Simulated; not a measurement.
Results of a calculation; reference values are marked as such.
Species: Cm45+. Configuration: [Kr] 4d10 4f5 (the NIST ground configuration). Code: a radial shooting solver on a logarithmic mesh with Libxc functionals. Model: non-relativistic Kohn-Sham, PBE, spin-polarised, spherical densities, point nucleus; open shells are filled with parallel spins first (spin-orbit coupling, left out, can overturn this in heavy ions); relativity is left out, which matters for an element this heavy.

Normalised radial functions P(r) = r R(r), r in bohr:

r,4s up,4f down,5s up
0.001287,0.1931,0.0000,0.1222
0.001663,0.2403,0.0000,0.1520
0.002148,0.2954,0.0000,0.1869
0.002775,0.3577,0.0000,0.2263
0.003585,0.4241,0.0000,0.2682
0.004668,0.4904,0.0000,0.3101
0.006029,0.5415,0.0001,0.3423
0.007788,0.5629,0.0002,0.3556
0.01006,0.5313,0.0005,0.3353
0.013,0.4202,0.0013,0.2643
0.01692,0.1985,0.0033,0.1232
0.02186,-0.1215,0.0082,-0.0801
0.02824,-0.4990,0.0199,-0.3188
0.03648,-0.8184,0.0463,-0.5178
0.04712,-0.8987,0.1026,-0.5599
0.06135,-0.5498,0.2193,-0.3235
0.07925,0.2061,0.4252,0.1672
0.1024,1.0285,0.7540,0.6699
0.1322,1.2893,1.1991,0.7511
0.1708,0.5346,1.6697,0.1419
0.2207,-0.9141,1.9805,-0.7800
0.2873,-2.0209,1.9276,-1.0323
0.3712,-1.9399,1.4704,-0.0502
0.4794,-1.0900,0.8287,1.2944
0.6193,-0.3535,0.3172,1.6485
0.8,-0.0599,0.0730,0.9542
1.042,-0.0041,0.0080,0.2531
1.346,-0.0001,0.0004,0.0300
1.738,0.0000,0.0000,0.0013

4s up: eigenvalue -2959.5 eV, 3 radial nodes at r = 0.0200, 0.0745, 0.189 bohr, <r> = 0.327 bohr, 90 % of the charge inside 0.461 bohr. 4f down (empty): eigenvalue -2237.9 eV, 0 radial nodes, <r> = 0.286 bohr, 90 % of the charge inside 0.427 bohr. 5s up (empty): eigenvalue -1648.7 eV, 4 radial nodes at r = 0.0199, 0.0733, 0.178, 0.375 bohr, <r> = 0.570 bohr, 90 % of the charge inside 0.787 bohr.

The calculation behind this took 0.15 s on one thread (processor not recorded).
